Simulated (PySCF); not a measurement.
C4H6F4.
Z-matrix (Å and degrees, GFN2-xTB geometry), rows numbered from 1:
```
F 
C   1  1.3734
C   2  1.5246  1  110.99
C   3  1.5289  2  112.91  1   -71.48
F   4  1.3756  3  109.62  2   -53.83
C   4  1.5357  3  112.92  2    66.53
F   6  1.3517  4  110.05  3   168.59
F   6  1.3512  4  109.55  3    52.16
H   2  1.0937  1  106.49  3   120.47
H   2  1.0945  1  106.88  3  -121.72
H   3  1.0901  2  107.94  1   168.64
H   3  1.0905  2  109.78  1    49.85
H   4  1.0977  3  111.04  2  -171.42
H   6  1.0983  4  113.52  3   -69.89
```

The closed-shell ground state was solved at several levels (PySCF, density fitting, gas phase, non-relativistic).

| level | basis functions | total energy (Eh) | HOMO (eV) | LUMO (eV) | gap (eV) | dipole (D) |
| --- | --- | --- | --- | --- | --- | --- |
| PBE0/pcSseg-1 | 166 | -554.7918 | -9.33 | 1.26 | 10.59 | 2.84 |
| B3LYP/pcJ-1 | 276 | -555.4134 | -9.09 | 0.96 | 10.05 | 2.83 |

Q: What might CAM-B3LYP/def2-SVPD (220 basis functions) give for the same quantities?

A: Total energy -554.8494 Eh, HOMO -11.02 eV, LUMO 1.17 eV, gap 12.19 eV, dipole 2.98 D.

Q: Over all these levels, which gives the widest orbital gap and which the narrowest?

A: CAM-B3LYP/def2-SVPD (range-separated hybrid) has the widest, 12.19 eV, and B3LYP/pcJ-1 (global hybrid, 20 % exact exchange) the narrowest, 10.05 eV. Functional and basis both differ between the two, so the spread mixes both effects.

Q: How far do the dipole and the HOMO energy spread over the levels?

A: The dipole runs from 2.83 to 2.98 D (mean 2.88 D) and the HOMO from -11.02 to -9.09 eV.

One conformer stands for the species.

Wall times with 14 atoms in the input: PBE0/pcSseg-1 NMR shielding, 36 s; TDDFT CAM-B3LYP/def2-SVPD, 99 s; B3LYP/pcJ-1 indirect spin-spin coupling, 2.4 min. They ran on one thread of Arm Neoverse N1. The times give a sense of scale, and aren't a controlled comparison. The hosts were shared with other jobs.
